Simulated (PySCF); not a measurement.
Spinor energies of Pu⁸⁴⁺ (plutonium, charge +84)

Start: [Ne]. Calculated with PySCF 2.14 in an even-tempered Gaussian basis (16 s from 82 bohr⁻², ratio 2.4; 14 p from 110 bohr⁻², ratio 2.4; 5 d from 360 bohr⁻², ratio 2.6; 4 f from 540 bohr⁻², ratio 2.6): generalised Hartree-Fock with the X2C-1e Hamiltonian and a Gaussian nucleus; one run each with spin-orbit coupling (SO) switched off, then screened by Boettger's factors.

| spinor shell | electrons | ε, spin-free (eV) | ε, screened SO (eV) | weight of nominal j (screened SO) | rms radius, screened SO (bohr) |
| --- | --- | --- | --- | --- | --- |
| 1s1/2 | 2 | -131499.7 | -131432.7 | 1.000 | 0.0148 |
| 2s1/2 | 2 | -31639.9 | -31623.0 | 1.000 | 0.0590 |
| 2p1/2 | 2 | -27651.2 | -30914.6 | 1.000 | 0.0492 |
| 2p3/2 | 4 | -27651.2 | -26521.5 | 1.000 | 0.0585 |

```tsv
quantity	spin-free	screened SO
E (hartree)	-19020.21916	-19096.52216
M_J	0	0
⟨J²⟩	0.000	0.000
⟨L²⟩	0.000	0.107
⟨S²⟩	0.000	0.107
```

Breit and QED terms are absent; they matter most for the inner s and p1/2 levels.

Densities and radii are taken from the X2C orbitals without a picture-change correction, which distorts them close to the nucleus.

Without spin-orbit coupling the j labels of p, d and f shells carry no meaning; the spin-free column gives the mean over the occupied spinors of each nl shell.
